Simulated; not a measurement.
Gas-phase electronic energies from the program, PBE0-D4/def2-TZVP geometries. CCSD(T)/CBS adds triple-zeta CCSD(T) − MP2 to the extrapolated MP2 energy (def2 sets, frozen cores). def2 core potentials past Kr. For Se, Sn outer-core shells are correlated without core-valence functions, which leaves a few kJ/mol of doubt a bond. Scalar relativity is left out up to krypton.

Consider the redistribution: `C[Se][SnH3]` + `C[SiH]1CO1` → `[SnH3][SiH]1CO1` + `C[Se]C`.

`C[Se][SnH3]`:

Cartesian coordinates in Å:
```
C 0.013 0.445 -1.649
Se -1.468 0.031 -0.433
Sn -0.063 -0.436 1.608
H 0.565 1.315 -1.300
H 0.674 -0.413 -1.754
H -0.442 0.669 -2.613
H 1.032 -1.700 1.258
H -1.132 -0.879 2.858
H 0.820 0.967 2.024
```

`C[SiH]1CO1`:

```xyz
10

C    -1.109    0.140    1.108
Si    0.530    0.183    0.248
C     0.811   -0.469   -1.411
O     0.626    0.983   -1.205
H    -1.125   -0.636    1.877
H    -1.909   -0.057    0.393
H    -1.309    1.098    1.597
H     1.672    0.387    1.171
H     1.804   -0.717   -1.780
H     0.010   -0.912   -1.999
```

`[SnH3][SiH]1CO1`:

Cartesian coordinates in Å:
```
Sn -1.555 -1.031 -0.428
Si 0.410 0.066 0.779
C 1.465 1.299 -0.033
O 1.905 -0.093 0.041
H -1.518 -2.725 -0.236
H -3.032 -0.450 0.202
H -1.469 -0.652 -2.087
H 0.431 -0.030 2.262
H 2.088 1.976 0.549
H 1.276 1.639 -1.049
```

`C[Se]C`:

Z-matrix (Å, degrees):
```
C
Se 1 1.940
H 1 1.089 2 107.0
H 1 1.090 2 110.4 3 118.8
H 1 1.090 2 110.4 3 -118.8
C 2 1.940 1 96.9 3 -179.9
H 6 1.090 2 110.4 1 -61.2
H 6 1.090 2 110.4 1 61.1
H 6 1.089 2 107.0 1 180.0
```

```
          species  CCSD(T)/CBS(def2) energy (Eh)
    `C[Se][SnH3]`                    -2656.39593
     `C[SiH]1CO1`                     -443.95856
`[SnH3][SiH]1CO1`                     -619.89889
         `C[Se]C`                    -2480.41768
```

Q: Work out ΔE.

A: ΔE = (-619.89889) + (-2480.41768) − (-2656.39593) − (-443.95856) = 0.03792 Eh = +99.6 kJ/mol.

Q: What do rigid-rotor, harmonic-oscillator terms from PBE0-D4/def2-TZVP frequencies (298.15 K, 1 bar) make of the CCSD(T)/CBS value? (Best estimate.)

A: The calculation gave: ΔZPE = +0.7 kJ/mol, ΔH = +100.3 kJ/mol, ΔS = -5 J/(mol·K), ΔG = +101.8 kJ/mol.

Largest T1 diagnostic among the species: 0.015.

Leaving LDA and LC-ωPBE aside and taking each functional with its dispersion term where it has one, the values, not all of them listed here, spread over 17.8 kJ/mol, from revPBE-D4 to BHLYP-D4. From PBE to PBE0 (25 % exact exchange), in def2-TZVPP and without D4, ΔE moves by +6.3 kJ/mol. At CCSD(T), def2-SVP lies −3.6 kJ/mol from the extrapolated value and def2-TZVPP −7.0 kJ/mol.

Wall times of runs on species here (9 to 10 atoms): revPBE-D4/def2-TZVPP single point (4 runs), 1.2 to 2.2 s each; PBE0-D4/def2-TZVPP single point (4 runs), 2.1 to 3.1 s each; LC-wPBE/def2-TZVPP single point (3 runs), 1.9 to 3 s each; CCSD(T)/def2-SVP single point (4 runs), 3.3 to 6 s each; PBE0-D4/def2-TZVP relaxation (4 runs), 11 to 35 s each; PBE0-D4/def2-TZVP vibrational analysis (4 runs), 72 s to 2.3 min each. They ran on 2 to 4 threads of various Arm Neoverse and Intel Xeon processors (where recorded). Some hosts were shared with other jobs. The program was a development build.
